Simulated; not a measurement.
Results of a calculation; reference values are marked as such.
Hs15+, 93 electrons, occupied as [Rn] 5f7 (the NIST ground configuration).

Code: a radial shooting solver on a logarithmic mesh with Libxc functionals. Model: scalar-relativistic Kohn-Sham, PBE, spin-unpolarised, spherical densities, point nucleus.

Energy parts (eV):
| part | energy |
|---|---|
| total | -1157841.48 |
| kinetic | 1507636.79 |
| electron-nucleus | -3035257.89 |
| Hartree | 386759.09 |
| exchange-correlation | -16979.47 |

Orbitals (lengths in bohr, moments of r in powers of bohr; r(90%) holds 90 % of the orbital's charge):
| orbital | occ. | eigenvalue (eV) | <1/r> | r(90%) | <r> |
|---|---|---|---|---|---|
| 1s | 2 | -175480.4 | 173.9 | 0.0198 | 0.01044 |
| 2s | 2 | -35352.35 | 40.92 | 0.0693 | 0.04387 |
| 2p | 6 | -27144.89 | 29.84 | 0.0717 | 0.04359 |
| 3s | 2 | -9607.408 | 14.66 | 0.169 | 0.1142 |
| 3p | 6 | -7409.280 | 11.65 | 0.185 | 0.1231 |
| 3d | 10 | -6003.246 | 10.55 | 0.175 | 0.1133 |
| 4s | 2 | -2911.398 | 6.409 | 0.349 | 0.2439 |
| 4p | 6 | -2199.788 | 5.275 | 0.391 | 0.2717 |
| 4d | 10 | -1663.811 | 4.735 | 0.412 | 0.2803 |
| 4f | 14 | -1152.127 | 4.387 | 0.407 | 0.2671 |
| 5s | 2 | -953.9708 | 3.035 | 0.677 | 0.4823 |
| 5p | 6 | -716.4425 | 2.521 | 0.778 | 0.5514 |
| 5d | 10 | -519.9137 | 2.178 | 0.882 | 0.6157 |
| 6s | 2 | -376.4717 | 1.487 | 1.29 | 0.9281 |
| 5f | 7 | -334.3827 | 1.817 | 1.04 | 0.7077 |
| 6p | 6 | -299.5563 | 1.240 | 1.50 | 1.079 |
| 6d | 0 | -231.4866 | 1.049 | 1.76 | 1.256 |
| 7s | 0 | -199.0991 | 0.8340 | 2.22 | 1.623 |

The highest occupied level is 6p at -299.56 eV. For comparison, the ionisation energy in NIST's Atomic Spectra Database is 351 eV (theoretical). In exact Kohn-Sham theory the highest level is minus the ionisation energy, but local and semilocal functionals leave it too shallow, through self-interaction and a potential that decays too fast; potentials with the right tail come closer. Summed over all electrons, <r^2> = 23.50 bohr^2, which gives a Langevin (diamagnetic) susceptibility term of -18.6 x 10^-6 cm^3/mol. The density falls to 0.001 e/bohr^3 at r = 2.23 bohr.

Beside tabulated values, note that spin-unpolarised runs miss the spin-polarisation part of the exchange energy of open shells, and scalar-relativistic runs lack spin-orbit coupling.

The calculation behind this took 0.26 s of wall time on one thread (processor not recorded).
